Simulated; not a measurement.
Dynamic dipole polarisability and lines of the californium ion Cf19+, [Xe] 4f14 5d10 6s1. Method: scalar-relativistic Kohn-Sham, LDA (Slater exchange, VWN5 correlation), spin-polarised, spherical densities, finite nucleus; open shells are filled with parallel spins first (spin-orbit coupling, left out, can overturn this in heavy ions); Fermi nuclear charge, rms radius of each element as measured or else 0.836 A^(1/3) + 0.57 fm; computed with a radial shooting solver on a logarithmic mesh with Libxc functionals. Time-dependent linear response with the Hartree and adiabatic LDA kernel, continuum included through the Sternheimer equations, no spin-orbit coupling, so fine structure and intercombination lines are absent. Lines are the poles of the dipole polarisability below minus the highest occupied eigenvalue, found on a grid refined at the orbital gaps; the lowest seven at most are given, and weak or close lines can be missed. The first line takes the name of the lowest orbital gap if no other gap lies below it; otherwise a line is named after a gap within 0.6 % of it, if that gap stands alone.

| photon energy (eV) | alpha (bohr^3) |
|---|---|
| 0 | 0.5939 |
| 6.354 | 0.5975 |
| 31.770 | 0.7205 |
| 57.186 | -3.748 |
| 82.602 | 0.2545 |
| 108.02 | 0.4775 |
| 133.43 | 0.7843 |

Lines (eV, oscillator strength): 55.611 (22.29 nm, 6s-6p), f = 0.994; 143.63 (8.632 nm, unassigned), f = 0.0152; 169.12 (7.331 nm, unassigned), f = 5.19; 174.90 (7.089 nm, unassigned), f = 6.04; 182.39 (6.798 nm, 6s-7p), f = 0.992; 262.53 (4.723 nm, 5p-6s down), f = 0.655. Higher lines, where found, are left out when the end of the mesh affects them. Those listed give 92 % of the static polarisability (sum of f/w^2). Orbital energy gaps for comparison: 6s-6p 54.245 eV; 5d-5f 141.66 eV; 5d-5f down 142.04 eV; 5d-6p 171.05 eV; 5d-6p down 172.44 eV.

The calculation behind this took 22 s of wall time on one thread (processor not recorded).
